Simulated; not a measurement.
The radon ion Rn+, 85 electrons, occupied as [Hg] 6p5. All-electron calculation, scalar-relativistic Kohn-Sham, PBEsol, spin-polarised, spherical densities, finite nucleus; open shells are filled with parallel spins first (spin-orbit coupling, left out, can overturn this in heavy ions); Fermi nuclear charge, rms radius 5.6915 fm. Program: a radial shooting solver on a logarithmic mesh with Libxc functionals.

Normalised radial functions P(r) = r R(r), r in bohr:

| r | 6s down |
|---|---|
| 0.0005824 | 0.0317 |
| 0.0008021 | 0.0398 |
| 0.001113 | 0.0498 |
| 0.001533 | 0.0611 |
| 0.002129 | 0.0740 |
| 0.002931 | 0.0867 |
| 0.004069 | 0.0980 |
| 0.005604 | 0.1037 |
| 0.007779 | 0.0987 |
| 0.01071 | 0.0765 |
| 0.01475 | 0.0314 |
| 0.02048 | -0.0383 |
| 0.0282 | -0.1135 |
| 0.03915 | -0.1576 |
| 0.05392 | -0.1152 |
| 0.07485 | 0.0354 |
| 0.1031 | 0.1970 |
| 0.1431 | 0.1798 |
| 0.1971 | -0.0878 |
| 0.2714 | -0.3125 |
| 0.3767 | -0.0954 |
| 0.5188 | 0.3656 |
| 0.7202 | 0.3889 |
| 0.9918 | -0.2056 |
| 1.377 | -0.7930 |
| 1.896 | -0.8242 |
| 2.632 | -0.4692 |
| 3.625 | -0.1554 |
| 4.991 | -0.0273 |
| 6.929 | -0.0020 |
| 9.542 | 0.0000 |
| 13.25 | 0.0000 |

6s down: eigenvalue -30.521 eV, 5 radial nodes at r = 0.0173, 0.0702, 0.181, 0.402, 0.904 bohr, <r> = 1.83 bohr, 90 % of the charge inside 2.64 bohr.

Time and hardware: the run behind this took 0.3 s (wall time) on one thread (processor not recorded).
